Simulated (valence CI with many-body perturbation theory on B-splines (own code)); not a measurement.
Pa84+: E2, M1 decay

Method: valence CI with perturbative core correlation (CI+MBPT): five valence electrons over a frozen Dirac-Fock core [He], a basis of 11 s, 11 p, 10 d, 8 f, 5 g, 2 h functions for each j, with the one-electron correlation potential Σ1, the two-electron term Σ2, the three-electron term Σ3, Breit, model QED; selected CI, second order for the rest, scaled by the run's own slope (own B-spline code, finite nucleus).

The last digits are not significant, and no measured levels were compared; by estimate large intervals hold to a few tenths of a per cent, small ones and those within an open d or f shell to about a per cent. Among the levels kept, up to 7300 cm⁻¹ of a level comes from second order outside the variational space, and about a tenth of that is noise between levels of different J, which matters for small intervals.

Lines 1 to 50 of 120 in falling wavelength, among levels below 23011 eV, chosen from the decays that carry over 1 % of a level's rate. Wavelengths and rates use the calculated energies. Electric multipoles are in the length gauge with retardation, E1 and E2 with the static RPA response of the core. M1 uses the relativistic operator with retardation. Weak lines are less certain than strong ones. Lines between different terms over intervals too small for the method are left out, as are lines whose strength nearly cancels.

Levels are named by their leading jj configuration (3d3/2^4 stands for four electrons in 3d with j = 3/2), which in mixed levels can hold well under half, so a name can repeat and another be missing. Letters in brackets count levels of one name in rising energy.

```csv
λ vac (Å),Upper,Lower,Type,A (s⁻¹),Branch %
3.319,(2s^2 2p1/2 2p3/2^2) J=3/2,(2s^2 2p1/2^2 2p3/2) J=3/2,M1,4.54e+11,99.6
3.307,(2s^2 2p3/2^3) J=3/2,(2s^2 2p1/2 2p3/2^2) J=1/2,M1,1.14e+11,8.2
3.306,(2s^2 2p1/2 2p3/2 3p3/2) J=5/2 [a],(2s^2 2p1/2^2 3p3/2) J=3/2,M1,2.90e+11,1.5
3.301,(2s^2 2p1/2 2p3/2 3p3/2) J=1/2 [a],(2s^2 2p1/2^2 3p3/2) J=3/2,M1,2.24e+11,1.1
3.300,(2s^2 2p1/2 2p3/2^2) J=5/2,(2s^2 2p1/2^2 2p3/2) J=3/2,M1,7.49e+10,91.4
3.300,(2s^2 2p1/2 2p3/2^2) J=5/2,(2s^2 2p1/2^2 2p3/2) J=3/2,E2,7.03e+09,8.6
3.296,(2s^2 2p1/2 2p3/2 3p1/2) J=1/2,(2s^2 2p1/2^2 3p1/2) J=1/2,M1,3.08e+11,4.8
3.291,(2s^2 2p1/2 2p3/2 3p1/2) J=3/2 [a],(2s^2 2p1/2^2 3p1/2) J=1/2,M1,2.22e+11,2.9
3.282,(2s^2 2p3/2^2 3p1/2) J=3/2,(2s^2 2p1/2 2p3/2 3p1/2) J=3/2 [b],M1,2.46e+11,1.7
3.241,(2s^2 2p3/2^3) J=3/2,(2s^2 2p1/2 2p3/2^2) J=5/2,M1,1.20e+11,8.7
3.234,(2s^2 2p1/2 2p3/2^2) J=1/2,(2s^2 2p1/2^2 2p3/2) J=3/2,M1,2.38e+11,97.7
3.234,(2s^2 2p1/2 2p3/2^2) J=1/2,(2s^2 2p1/2^2 2p3/2) J=3/2,E2,5.56e+09,2.3
3.225,(2s^2 2p3/2^2 3p1/2) J=5/2,(2s^2 2p1/2 2p3/2 3p1/2) J=5/2,M1,2.24e+11,1.6
3.223,(2s^2 2p3/2^3) J=3/2,(2s^2 2p1/2 2p3/2^2) J=3/2,M1,4.77e+11,34.4
3.215,(2s^2 2p3/2^2 3p1/2) J=5/2,(2s^2 2p1/2 2p3/2 3p1/2) J=3/2 [a],M1,2.30e+11,1.6
3.211,(2s^2 2p3/2^2 3p1/2) J=3/2,(2s^2 2p1/2 2p3/2 3p1/2) J=1/2,M1,1.97e+11,1.4
3.146,(2s^2 2p3/2^2 3p1/2) J=1/2,(2s^2 2p1/2 2p3/2 3p1/2) J=3/2 [a],M1,2.41e+11,1.7
3.141,(2s^2 2p3/2^2 3p1/2) J=1/2,(2s^2 2p1/2 2p3/2 3p1/2) J=1/2,M1,1.67e+11,1.2
1.735,(2s^2 2p1/2^2 5g9/2) J=9/2,(2s^2 2p1/2^2 3d5/2) J=5/2,E2,4.22e+12,1.9
1.674,(2s^2 2p1/2^2 5g7/2) J=7/2,(2s^2 2p1/2^2 3d3/2) J=3/2,E2,3.93e+12,1.7
0.9324,(2s^2 2p1/2 2p3/2 3p1/2) J=1/2,(2s^2 2p1/2 2p3/2^2) J=1/2,M1,1.70e+11,2.6
0.9320,(2s^2 2p1/2 2p3/2 3p1/2) J=3/2 [a],(2s^2 2p1/2 2p3/2^2) J=1/2,E2,8.84e+11,11.6
0.9320,(2s^2 2p1/2 2p3/2 3p1/2) J=3/2 [a],(2s^2 2p1/2 2p3/2^2) J=1/2,M1,8.95e+10,1.2
0.9312,(2s^2 2p1/2 2p3/2 3p1/2) J=5/2,(2s^2 2p1/2 2p3/2^2) J=1/2,E2,1.86e+12,19.7
0.9274,(2s^2 2p1/2^2 3p1/2) J=1/2,(2s^2 2p1/2^2 2p3/2) J=3/2,E2,9.53e+12,93.9
0.9274,(2s^2 2p1/2^2 3p1/2) J=1/2,(2s^2 2p1/2^2 2p3/2) J=3/2,M1,5.14e+11,5.1
0.9271,(2s^2 2p1/2 2p3/2 3p1/2) J=1/2,(2s^2 2p1/2 2p3/2^2) J=5/2,E2,1.94e+12,30.0
0.9267,(2s^2 2p1/2 2p3/2 3p1/2) J=3/2 [a],(2s^2 2p1/2 2p3/2^2) J=5/2,M1,3.19e+11,4.2
0.9267,(2s^2 2p1/2 2p3/2 3p1/2) J=3/2 [a],(2s^2 2p1/2 2p3/2^2) J=5/2,E2,1.25e+11,1.6
0.9267,(2s^2 2p1/2 2p3/2 3p1/2) J=3/2 [b],(2s^2 2p1/2 2p3/2^2) J=1/2,E2,9.66e+11,7.0
0.9259,(2s^2 2p1/2 2p3/2 3p1/2) J=5/2,(2s^2 2p1/2 2p3/2^2) J=5/2,E2,5.38e+12,57.1
0.9259,(2s^2 2p1/2 2p3/2 3p1/2) J=5/2,(2s^2 2p1/2 2p3/2^2) J=5/2,M1,2.45e+11,2.6
0.9256,(2s^2 2p1/2 2p3/2 3p1/2) J=1/2,(2s^2 2p1/2 2p3/2^2) J=3/2,E2,2.92e+12,45.1
0.9256,(2s^2 2p1/2 2p3/2 3p1/2) J=1/2,(2s^2 2p1/2 2p3/2^2) J=3/2,M1,4.38e+11,6.8
0.9252,(2s^2 2p1/2 2p3/2 3p1/2) J=3/2 [a],(2s^2 2p1/2 2p3/2^2) J=3/2,E2,5.63e+12,73.6
0.9247,(2s^2 2p3/2^2 3p1/2) J=3/2,(2s^2 2p3/2^3) J=3/2,E2,1.92e+12,13.2
0.9247,(2s^2 2p3/2^2 3p1/2) J=3/2,(2s^2 2p3/2^3) J=3/2,M1,5.15e+11,3.5
0.9246,(2s^2 2p3/2^2 3p1/2) J=5/2,(2s^2 2p3/2^3) J=3/2,E2,6.65e+12,46.6
0.9245,(2s^2 2p1/2 2p3/2 3p1/2) J=5/2,(2s^2 2p1/2 2p3/2^2) J=3/2,E2,1.35e+12,14.3
0.9214,(2s^2 2p1/2 2p3/2 3p1/2) J=3/2 [b],(2s^2 2p1/2 2p3/2^2) J=5/2,E2,5.27e+12,38.3
0.9199,(2s^2 2p1/2 2p3/2 3p1/2) J=3/2 [b],(2s^2 2p1/2 2p3/2^2) J=3/2,E2,5.40e+11,3.9
0.9199,(2s^2 2p1/2 2p3/2 3p1/2) J=3/2 [b],(2s^2 2p1/2 2p3/2^2) J=3/2,M1,2.37e+11,1.7
0.9188,(2s^2 2p3/2^2 3p1/2) J=1/2,(2s^2 2p3/2^3) J=3/2,E2,4.96e+12,36.0
0.9188,(2s^2 2p3/2^2 3p1/2) J=1/2,(2s^2 2p3/2^3) J=3/2,M1,2.66e+11,1.9
0.8610,(2s 2p1/2 2p3/2^2 3p3/2) J=9/2,(2s 2p1/2 2p3/2^3) J=5/2,E2,1.05e+12,4.4
0.8605,(2s 2p1/2 2p3/2^2 3p3/2) J=7/2 [a],(2s 2p1/2 2p3/2^3) J=3/2 [a],E2,1.48e+12,1.5
0.8595,(2s^2 2p3/2^2 3d5/2) J=9/2,(2s 2p1/2 2p3/2^3) J=5/2,E2,8.39e+11,3.9
0.8581,(2s^2 2p1/2 2p3/2 3p3/2) J=3/2 [b],(2s^2 2p1/2 2p3/2^2) J=1/2,E2,1.89e+12,10.9
0.8576,(2s^2 2p1/2 2p3/2 3p3/2) J=5/2 [b],(2s^2 2p1/2 2p3/2^2) J=1/2,E2,1.98e+12,9.5
0.8571,(2s 2p1/2^2 2p3/2 3p3/2) J=1/2 [b],(2s 2p1/2^2 2p3/2^2) J=3/2,E2,6.03e+12,3.2
```

The calculation behind this took 2.3 min (wall time) on one thread of Arm Neoverse V1. The host was shared, so the time is rough.
